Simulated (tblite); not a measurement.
H2Al2F4O2, singlet, geometry from GFN2-xTB (such geometries of metal compounds can be far from the true shape); IPEA1-xTB (tblite 0.6.0).

Input for tblite:
```
$ tblite run mol.xyz --method ipea1 --charge 0 --spin 0 --json tblite.json --no-restart

# file mol.xyz
10

Al     1.32132977     0.15155111    -0.00433583
Al    -1.32132977    -0.15155111     0.00433583
O     -0.13922534     1.21389574     0.00107476
H     -0.24817498     2.16381979     0.00191581
F      2.10252765     0.23987799     1.43125688
F      2.09292364     0.24132309    -1.44502389
O      0.13922534    -1.21389574    -0.00107476
H      0.24817498    -2.16381979    -0.00191581
F     -2.09292364    -0.24132309     1.44502389
F     -2.10252765    -0.23987799    -1.43125688
```

Output, abridged:

```
xTB calculator
 | screened Coulomb repulsion
 | Coulomb electrostatics
 |  * isotropic Klopman-Ohno-Mataga-Nishimoto electrostatics
 |  * onsite third-order electrostatics
 | DFT-D3(BJ) dispersion correction

halogen bonding energy    0.0000000000000E+00 Eh
repulsion energy          1.0511616116177E-01 Eh
dispersion energy        -3.2356166314067E-03 Eh
number of electrons       4.8000000000000E+01 e
integral cutoff           4.0000000000000E+01 bohr

------------------------------------------------------------
  cycle        total energy    energy error   density error
------------------------------------------------------------
      1     -34.83183437898  -3.4933715E+01   6.3229711E-01
      2     -35.36981847652  -5.3798410E-01   3.0140757E-01
      3     -35.37271725750  -2.8987810E-03   1.4977844E-01
      4     -35.38351018902  -1.0792932E-02   3.3136671E-02
      5     -35.39020064008  -6.6904511E-03   7.4196453E-03
      6     -35.39014100861   5.9631466E-05   8.0017931E-03
      7     -35.39055159738  -4.1058877E-04   1.7750901E-04
      8     -35.39055172600  -1.2861936E-07   3.7065820E-05
      9     -35.39055173375  -7.7453635E-09   1.2274310E-06
------------------------------------------------------------

electronic energy        -3.5492432278277E+01 Eh
total energy             -3.5390551733747E+01 Eh

Post processing:
 | Mayer-Wiberg bond orders

[Info] JSON dump of results written to 'tblite.json'
```
